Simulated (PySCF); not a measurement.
Here is a job for PySCF.
```python
from pyscf import gto, scf

mol = gto.M(
    atom='''
Si   -0.04213560   -0.02012493    0.71616938
F     1.18435672   -0.74997636   -0.51078231
F    -1.11881245    0.78128181   -0.60325896
''',
    basis='cc-pvtz',
    charge=-1,
    spin=1,
    verbose=4,
)

mf = scf.UHF(mol)
mf = mf.density_fit(auxbasis='def2-universal-jkfit')
mf.kernel()
```

Q: What does this run give for the nuclear repulsion energy, number of basis functions, total energy, <S^2>, HOMO energy, Mulliken (on the basis functions themselves) charges in atom order?

A: 
```
Quantity                                                                                  Result
------------------------------------------------------------------  ----------------------------
nuclear repulsion energy                                                              86.3416 Eh
number of basis functions                                                                     94
total energy                                                                        -487.9585 Eh
<S^2>                                                                                      0.789
HOMO energy                                                                             -1.56 eV
Mulliken (on the basis functions themselves) charges in atom order  Si1 0.22, F2 -0.61, F3 -0.61
```

These values belong to the state on which the SCF converged, which isn't shown to be the lowest.
